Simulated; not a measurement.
Input (r2SCAN/def2-TZVPD):

Input:
```yaml
crystal:
  periodic: [false, false, false]
  atoms:
    - {symbol: C, position_ang: [2.04205177, -0.33396203, 0.55618850]}
    - {symbol: C, position_ang: [1.17312820, -0.22762496, -0.44905678]}
    - {symbol: C, position_ang: [0.12428123, 0.70980036, -0.59108509]}
    - {symbol: C, position_ang: [-1.19655319, 0.59408667, -0.26517638]}
    - {symbol: C, position_ang: [-1.75609379, -0.62622332, 0.40700973]}
    - {symbol: H, position_ang: [2.83212017, -1.09086277, 0.57177971]}
    - {symbol: H, position_ang: [2.03870921, 0.31574137, 1.45017553]}
    - {symbol: H, position_ang: [0.39750806, 1.61405311, -1.14553169]}
    - {symbol: H, position_ang: [-1.89220269, 1.36721785, -0.57785336]}
    - {symbol: H, position_ang: [-1.70605695, -0.59965150, 1.50588007]}
    - {symbol: H, position_ang: [-2.80944667, -0.79164950, 0.14537531]}
    - {symbol: H, position_ang: [-1.18151645, -1.51130906, 0.10289457]}
basis:
  gaussian:
    orbitals: def2-TZVPD
hamiltonian:
  xc: {name: r2SCAN}
total_charge: -1
output: {forces: true}
```

Output:

```
WARN dft: RAYON_NUM_THREADS=4 ignored (pool sized by the plan → 4); use --threads N
Functional definition: r2SCAN
integrals: 0.15 GiB planned
1227 factors; their error is unknown
mean field: 1.35 GiB planned
mean field evaluation 1: about -5286.6782 eV, gradient 5.8e1 eV
mean field evaluation 2: about -5256.8008 eV, gradient 1.0e2 eV
mean field evaluation 4: about -5295.1948 eV, gradient 1.2e1 eV
mean field evaluation 8: about -5295.5562 eV, gradient 2.9e-1 eV
mean field evaluation 16: about -5295.5146 eV, gradient 2.5e-3 eV
mean field -5295.51455634 eV, -194.6065705167 hartree, gradient 3.2e-5 eV, S^2 0.000000; 0 other end points of the search recorded, 0 dependent functions left out
the calculation of the forces begins
reference -5295.51457365 eV, -194.6065711528 hartree; 19, 19 occupied and 229, 229 virtual orbitals, 1227 factors
Total energy: -5295.51457365 eV, -194.6065711528 hartree
Atom 0 at     2.042052    -0.333962     0.556188 Å, force     0.095115    -0.082064     0.019893 eV/Å
Atom 1 at     1.173128    -0.227625    -0.449057 Å, force    -0.120427     0.042251    -0.064959 eV/Å
Atom 2 at     0.124281     0.709800    -0.591085 Å, force     0.156225    -0.063301     0.000617 eV/Å
Atom 3 at    -1.196553     0.594087    -0.265176 Å, force    -0.133747    -0.095286     0.099535 eV/Å
Atom 4 at    -1.756094    -0.626223     0.407010 Å, force     0.024913     0.086106    -0.043517 eV/Å
Atom 5 at     2.832120    -1.090863     0.571780 Å, force     0.020517    -0.021602    -0.012086 eV/Å
Atom 6 at     2.038709     0.315741     1.450176 Å, force    -0.023666     0.070772     0.068514 eV/Å
Atom 7 at     0.397508     1.614053    -1.145532 Å, force     0.017252     0.060897    -0.046467 eV/Å
Atom 8 at    -1.892203     1.367218    -0.577853 Å, force    -0.048900     0.052531    -0.035859 eV/Å
Atom 9 at    -1.706057    -0.599652     1.505880 Å, force     0.003180    -0.004387     0.035143 eV/Å
Atom 10 at    -2.809447    -0.791650     0.145375 Å, force    -0.025592    -0.000800    -0.005868 eV/Å
Atom 11 at    -1.181516    -1.511309     0.102895 Å, force     0.035130    -0.045118    -0.014945 eV/Å
Dipole moment:    -0.600620     0.162157     0.263085 e Å
```
